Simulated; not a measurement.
Wavefunction ladder for CH6Al2Si

Cartesian coordinates in Å:
```
Al 1.510 -0.276 -0.761
C -0.322 0.062 -0.852
Al -0.248 -0.979 0.986
Si -1.042 1.148 0.507
H 1.546 -0.761 0.880
H 2.870 -0.483 -1.522
H -0.845 -0.038 -1.802
H -0.485 -2.456 1.492
H -0.466 2.506 0.708
H -2.518 1.277 0.363
```

Charge 0, multiplicity 1. The bonds changed during the relaxation, so this is another structure than the one it started from. The structure was optimised at the PBE0-D4/def2-TZVP level. Frozen core, restricted reference. CBS rows extrapolate triple and quadruple zeta; past MP2 they add the triple-zeta difference.

```csv
basis,HF (Eh),MP2 corr.,CCSD corr.,(T),CCSD(T) total
def2-SVP,-813.79378,-0.37293,-0.42532,-0.01584,-814.23494
def2-TZVPP,-814.10893,-0.46014,-0.50916,-0.02328,-814.64137
def2-QZVPP,-814.13354,-0.49125,–,–,–
CBS(def2),-814.13693,-0.51429,-0.56331,as TZ,-814.72352
```

Wall times of runs on this molecule (10 atoms): PBE0-D4/def2-SVP single point, 1.9 s; CCSD(T)/def2-TZVPP single point, 8 min. They ran on 2 threads of Arm Neoverse V1. The hosts were shared, and the program was a development build.
